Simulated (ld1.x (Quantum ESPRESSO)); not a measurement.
# Scattering properties, PAW potential for S (Z = 16)

* Element: S (Z = 16)
* Generator: ld1.x (Quantum ESPRESSO) 7.5
* Type: PAW
* Functional: PBE
* Relativity: scalar-relativistic
* Frozen core: [He]
* Valence charge: 14
* Reference configuration: 2s2 2p6 3s1 3p5
* Partial waves: 2s (bound): rcut 0.80, rcutus 0.85 bohr; 3s (bound): rcut 0.80, rcutus 0.85 bohr; 2p (bound): rcut 0.75, rcutus 0.90 bohr; 3p (bound): rcut 0.75, rcutus 0.90 bohr
* Local potential: all-electron potential smoothed inside 0.65 bohr (lloc = -1)
* Core correction: Bessel-smoothed model core inside 0.60 bohr
* Augmentation charge: PSQ, inside the norm-conserving radii

The phase is arctan(r·u′/u) with u = r·R(r), unwrapped; energies in Ry, scanned from -18 to 5 Ry. A pole is an energy at which the radial function vanishes at the test radius. The pseudo phase is shifted by a multiple of π to meet the all-electron one at the reference energy, and phase errors are pseudo minus all-electron; the curves can meet again beyond the range given. Levels narrower than the energy grid can be missing from the lists of poles.

**Question.** For each channel, where are the poles, and over which energies does the pseudopotential scatter like the atom?

**Answer.**

| channel | radius (bohr) | reference energy (Ry) | poles, all-electron | poles, pseudo | unbroken range about the reference energy with phases within 0.05 rad | phase error 1 Ry above the reference energy (rad) |
| --- | --- | --- | --- | --- | --- | --- |
| s | 1.00 | -1.32 | -14.67 | -14.67 | the whole range | +0.000 |
| p | 1.00 | -0.56 | -10.74 | -10.74 | below 4.1 | -0.001 |

The ghost test of this file was not conclusive. Its overlap operator is not positive definite in a basis up to 400 Ry (lowest eigenvalue s -0.01), so the file is unfit for use: the generalised eigenproblem breaks down once the basis is large enough, and its test numbers describe a broken file.

Phases in the s channel:

| E (Ry) | all-electron | pseudo |
| --- | --- | --- |
| -18.00 | 1.048 | 1.049 |
| -17.04 | 0.679 | 0.680 |
| -16.08 | -0.887 | -0.886 |
| -15.12 | -1.483 | -1.483 |
| -14.16 | -1.632 | -1.631 |
| -13.20 | -1.700 | -1.700 |
| -12.24 | -1.743 | -1.743 |
| -11.28 | -1.775 | -1.775 |
| -10.32 | -1.802 | -1.802 |
| -9.36 | -1.827 | -1.826 |
| -8.40 | -1.851 | -1.850 |
| -7.44 | -1.875 | -1.875 |
| -6.48 | -1.901 | -1.901 |
| -5.52 | -1.931 | -1.930 |
| -4.56 | -1.963 | -1.963 |
| -3.60 | -2.002 | -2.002 |
| -2.64 | -2.047 | -2.047 |
| -1.68 | -2.103 | -2.103 |
| -0.72 | -2.174 | -2.174 |
| 0.24 | -2.265 | -2.265 |
| 1.20 | -2.387 | -2.387 |
| 2.16 | -2.553 | -2.551 |
| 3.12 | -2.775 | -2.772 |
| 4.08 | -3.059 | -3.052 |

The calculation behind this took 1.6 s of wall time on one thread (processor not recorded).
